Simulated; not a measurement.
# A rate constant, worked out

An elementary step of GeH$_{4}$SO, closed shell (GeH₄SO ([OH][GeH2][SH]) → GeH₂S ([S][GeH2]) + H₂O (still joined by a long Ge–O bond); Ge–O, S–H broken or loosened, O–H formed or tightened). The start structure is the reactant molecule, and the electronic barrier above it is 1.360 eV by CCSD(T) at an estimated basis limit (MP2 extrapolated from triple and quadruple zeta, plus CCSD(T) − MP2 in triple zeta). Program: an electronic-structure code. Basis: def2-TZVPP and def2-QZVPP. Cores are frozen in the correlated methods. Filled d shells of the heavier atoms are correlated. The def2 sets are not built for correlating such inner shells, so the correlated values are less sure here. Extrapolation: Hartree–Fock as exp(−7.88 √X), correlation as X^−2.97. Harmonic wavenumbers at PBE0-D4/def2-TZVP, in cm⁻¹:

Start: 161, 205, 273, 409, 474, 648, 706, 751, 807, 857, 947, 2157, 2192, 2713, 3889.

Saddle: 1205i, 362, 418, 505, 510, 531, 595, 744, 815, 891, 1163, 1625, 2131, 2159, 3821.

Q: Work out the transition-state-theory rate constant at 500 K from these numbers alone (harmonic vibrations; rotation, path degeneracy and anharmonicity left out), and the Wigner tunnelling factor. Use 1 cm⁻¹ = 1.2398 × 10⁻⁴ eV and k_B = 8.617 × 10⁻⁵ eV/K.

A: Zero-point energies, half the sums: start 17189/2 cm⁻¹ = 1.0656 eV; saddle, real modes only, 16270/2 cm⁻¹ = 1.0086 eV.
Barrier with zero-point energy: 1.360 + 1.0086 − 1.0656 = 1.3030 eV.
k_BT = 0.04309 eV, so the barrier is 30.24 k_BT.
Vibrational partition functions from the zero-point level, ln q = −Σ ln(1 − exp(−hν/k_BT)): start 3.768, saddle 2.120.
k = (k_BT/h) exp(ln q‡ − ln q) exp(−E0/k_BT), with log₁₀(k_BT/h in s⁻¹) = 13.02: log₁₀ k = 13.02 + (-1.648 − 30.24)/2.3026 = -0.83, so k ≈ 1 × 10^(-1) s⁻¹.
Wigner factor: 1 + (hν‡/k_BT)²/24 = 1 + (3.47)²/24 = 1.50. A change of 1 kcal/mol (0.043 eV) in the barrier would change k by a factor of 2.7 at this temperature.

The T1 diagnostic stays at or below 0.014.

Labels in which every atom is bracketed show which atoms are joined, not bond orders.

For scale, one of the runs: CCSD(T)/def2-TZVPP, 177 basis functions, launched by `dft run in.yaml --threads 2 --pin off --events-out ev --progress --plain --max-ram 4352MiB`. The run took 38 s on 2 CPU threads of an Intel Xeon Platinum 8488C (shared host), with 1.6 GiB of host memory at its peak.
